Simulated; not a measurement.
Results of a calculation; reference values are marked as such.
Cd3+, configuration [Kr] 4d9. Level of theory: scalar-relativistic Kohn-Sham, PBE, spin-polarised, spherical densities, point nucleus; open shells are filled with parallel spins first (spin-orbit coupling, left out, can overturn this in heavy ions) (a radial shooting solver on a logarithmic mesh with Libxc functionals).

Local quantities along the radius. ELF = 1/(1 + alpha^2) is the electron localisation function; alpha = (tau - tau_W)/tau_unif compares the Pauli kinetic energy density with that of the uniform gas (summed over spins); r v_xc is r times the local exchange-correlation potential of spin up (hartree bohr). tau is taken from the large components.

r (bohr)	ELF	alpha	r v_xc
0.001836	0.999	0.02320	-0.1226
0.00212	0.999	0.02371	-0.1327
0.002429	0.999	0.02440	-0.1437
0.002806	0.999	0.02537	-0.1570
0.003214	0.999	0.02657	-0.1712
0.003712	0.999	0.02822	-0.1880
0.004253	0.999	0.03021	-0.2057
0.004912	0.999	0.03292	-0.2263
0.005627	0.999	0.03621	-0.2477
0.006499	0.998	0.04075	-0.2721
0.007505	0.998	0.04675	-0.2983
0.008599	0.997	0.05433	-0.3244
0.00993	0.996	0.06526	-0.3531
0.01138	0.994	0.07960	-0.3808
0.01314	0.990	0.1012	-0.4099
0.01505	0.983	0.1310	-0.4365
0.01739	0.969	0.1782	-0.4626
0.01992	0.943	0.2464	-0.4844
0.023	0.886	0.3583	-0.5036
0.02635	0.787	0.5201	-0.5177
0.03044	0.628	0.7695	-0.5288
0.03487	0.467	1.069	-0.5364
0.04027	0.349	1.366	-0.5443
0.04651	0.314	1.478	-0.5616
0.05328	0.357	1.342	-0.6020
0.06154	0.473	1.055	-0.6718
0.0705	0.608	0.8037	-0.7461
0.08142	0.715	0.6318	-0.8163
0.09328	0.758	0.5648	-0.8652
0.1077	0.738	0.5960	-0.8930
0.1234	0.642	0.7467	-0.8956
0.1425	0.468	1.066	-0.8797
0.1633	0.334	1.412	-0.8632
0.1886	0.319	1.463	-0.8902
0.2178	0.442	1.124	-0.9947
0.2495	0.614	0.7926	-1.104
0.2882	0.737	0.5977	-1.186
0.3302	0.771	0.5446	-1.209
0.3813	0.717	0.6275	-1.165
0.4369	0.531	0.9391	-1.071
0.5045	0.261	1.684	-0.9509
0.578	0.183	2.111	-0.8754
0.6675	0.340	1.393	-1.019
0.7648	0.615	0.7904	-1.146
0.8832	0.754	0.5716	-1.231
1.012	0.765	0.5535	-1.246
1.169	0.709	0.6408	-1.198
1.35	0.591	0.8310	-1.101
1.546	0.436	1.137	-0.9771
1.786	0.264	1.669	-0.8278
2.046	0.138	2.502	-0.6908
2.363	0.057	4.058	-0.5826
2.707	0.021	6.896	-0.5169
3.126	0.005	13.51	-0.4349
3.582	0.001	29.26	-0.3246
4.137	0.000	79.09	-0.2052
4.739	0.000	245.4	-0.1176

On this mesh the ELF has minima near r = 0.047, 0.19, 0.58 bohr, which separate the shells, and maxima near 0.0012 (1.00), 0.093 (0.76), 0.33 (0.77), 1.0 (0.77).

Cost: the calculation behind this took 0.21 s of wall time on one thread (processor not recorded).
